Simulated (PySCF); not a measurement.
Isomers of CH6B2O. All species are isolated molecules in the gas phase. One relaxed conformer stands for each flexible species; it need not be the lowest. Strings in code marks are SMILES. All members: neutral, multiplicity 1. Level: M06-2X/def2-TZVP // B3LYP-D3(BJ)/def2-TZVP (PySCF), beside PBE-D3(BJ)/def2-TZVP // B3LYP-D3(BJ)/def2-TZVP (PySCF) at the same geometries.  Orbital energies are measured against the vacuum level.

| species | LUMO, PBE (eV) | LUMO, M06-2X (eV) |
|---|---|---|
| `BBOC` (H–B–B–O torsion 93°, B–B–O–C torsion 0°) | -2.89 | -0.95 |
| `BC(B)O` | -2.80 | -0.91 |
| `BBCO` | -2.79 | withheld |
| `BCOB` | -2.77 | -0.76 |
| `BB(C)O` (H–B–B–O torsion -93°, C–B–O–H torsion 1°) | -2.67 | -0.71 |
| `BCBO` | -2.51 | -0.63 |
| `CBBO` (C–B–B–O torsion -95°, B–B–O–H torsion 0°) | -2.41 | -0.59 |

Problem. Fit y = a + b·x, y being the LUMO at the first level, to the 6 complete rows by least squares, with x = the PBE value in eV. Give a, b and the rms residual, and predict the withheld value.

Solution. Means of the 6 rows: x̄ = -2.675, ȳ = -0.75833 eV. Σ(x − x̄)² = 0.16835 and Σ(x − x̄)(y − ȳ) = 0.12635, so b = 0.751 and a = ȳ − b·x̄ = 1.251 eV. The rms residual is 0.045 eV. At x = -2.79 the line gives -0.84 eV. The run for `BBCO` gave -0.89 eV, so the line is off by 0.05 eV, within twice the rms residual.

Codes: PySCF.
